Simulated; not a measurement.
Species: the polonium ion Po12+. Configuration: [Xe] 4f14 5d4 (the NIST ground configuration). Calculated with a radial shooting solver on a logarithmic mesh with Libxc functionals: Dirac Kohn-Sham, exchange-only PBE, spin-unpolarised, spherical densities, finite nucleus; open shells fill j = l - 1/2 first; Fermi nuclear charge, rms radius 5.5628 fm.

Normalised radial functions P(r) = r R(r) (large component), r in bohr:

```
   r/bohr * 4f5/2, o 4f7/2 (the largest magnitude, 1.58, reaches the edge; | marks zero, & curves that meet)
 0.001406 &
 0.001611 &
  0.00186 &
 0.002148 &
 0.002481 &
 0.002865 &
 0.003283 &
 0.003791 &
 0.004378 &
 0.005056 &
 0.005793 &
  0.00669 &
 0.007726 &
 0.008923 &
  0.01031 &
  0.01181 &
  0.01363 &
  0.01575 &
  0.01819 &
  0.02083 &
  0.02406 &
  0.02779 &
  0.03209 &
  0.03706 |&
  0.04246 |&
  0.04904 | &
  0.05664 |  &
  0.06541 |   &
  0.07494 |     &
  0.08654 |       &
  0.09995 |          o*
   0.1154 |               &
   0.1333 |                    o*
   0.1527 |                          o*
   0.1764 |                                 o*
   0.2037 |                                        o*
   0.2352 |                                              o*
   0.2695 |                                                   &
   0.3113 |                                                      &
   0.3595 |                                                      &
   0.4151 |                                                   &
   0.4794 |                                             *o
   0.5493 |                                      *o
   0.6344 |                              *o
   0.7326 |                      &
   0.8461 |               &
   0.9694 |         &
    1.119 |     &
    1.293 |  &
    1.493 |&
    1.724 *o
    1.976 &
    2.282 &
    2.635 &
    3.043 &
    3.486 &
    4.026 &
     4.65 &
```

4f5/2: eigenvalue -383.86 eV, 0 radial nodes, <r> = 0.422 bohr, 90 % of the charge inside 0.664 bohr. 4f7/2: eigenvalue -377.79 eV, 0 radial nodes, <r> = 0.428 bohr, 90 % of the charge inside 0.673 bohr.

The calculation behind this took 0.14 s (wall time) on one thread (processor not recorded).
